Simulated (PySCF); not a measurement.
## Computed vibrations of Er(CH3)3

Er(CH3)3 (singlet in the valence; each metal's 4f electrons, 11 of them, lie in its core potential, out of spins and levels). PySCF 2.14.0, RKS BP86, Er lcecp-1-SVP with ECP57, C def2-SVP, H def2-SVP; non-relativistic Hamiltonian with scalar-relativistic core potentials where named; density fitting; no spin-orbit coupling. Central differences of gradients.

```xyz
13

Er    0.0000    0.0000    0.0000
C     2.3753   -0.0120    0.0000
H     2.8117    0.5168   -0.8842
H     2.8117    0.5168    0.8842
H     2.8326   -1.0310    0.0000
C    -1.1773    2.0631    0.0000
H    -1.8534    2.1766   -0.8842
H    -1.8534    2.1766    0.8842
H    -0.5235    2.9686    0.0000
C    -1.1980   -2.0511    0.0000
H    -0.9583   -2.6934   -0.8842
H    -0.9583   -2.6934    0.8842
H    -2.3092   -1.9376    0.0000
```

Run from Python with OMP_NUM_THREADS=2. Where DIIS fails, smearing, a level shift and second-order steps follow.
It took 110 s on 2 threads of Arm Neoverse V1, with other jobs on the host.

(1) What are the harmonic wavenumbers and infrared intensities?

(2) Is this a minimum?

An lcecp potential fixes the number of 4f electrons, so in runs with it no electron can move into or out of that shell.

Answers

(1) Modes are labelled in C3h; negative numbers are unstable modes, those under 60 cm⁻¹ near the noise; a finer grid moves soft modes by up to 10 cm⁻¹.
| cm⁻¹ | km/mol | symmetry |
| --- | --- | --- |
| -83 | – | a'' |
| -58 | – | e'' |
| -58 | – | e'' |
| -49 | – | a'' |
| 96 | 0.2 | e' |
| 96 | 0.2 | e' |
| 333 | 0.0 | a' |
| 337 | 0.0 | e'' |
| 337 | 0.0 | e'' |
| 345 | 149.2 | a'' |
| 383 | 40.9 | e' |
| 383 | 40.9 | e' |
| 417 | 0.0 | a' |
| 484 | 75.6 | e' |
| 484 | 75.6 | e' |
| 1110 | 10.6 | e' |
| 1110 | 10.6 | e' |
| 1112 | 0.0 | a' |
| 1361 | 3.0 | e' |
| 1361 | 3.0 | e' |
| 1362 | 0.0 | a' |
| 1363 | 0.5 | a'' |
| 1366 | 0.0 | e'' |
| 1366 | 0.0 | e'' |
| 2891 | 15.2 | e' |
| 2891 | 15.2 | e' |
| 2893 | 0.0 | a' |
| 2965 | 0.0 | e'' |
| 2965 | 0.0 | e'' |
| 2966 | 75.9 | a'' |
| 2982 | 0.0 | a' |
| 2983 | 32.1 | e' |
| 2983 | 32.1 | e' |

(2) No: 4 unstable; the lowest moves the atoms so:
```
Er   0.00  0.00 -0.04
C    0.00  0.00  0.15
H    0.03 -0.24  0.02
H   -0.03  0.24  0.02
H    0.00  0.00  0.44
C    0.00  0.00  0.15
H    0.20  0.14  0.02
H   -0.20 -0.14  0.02
H    0.00  0.00  0.44
C    0.00  0.00  0.15
H   -0.22  0.10  0.02
H    0.22 -0.10  0.02
H    0.00  0.00  0.44
```
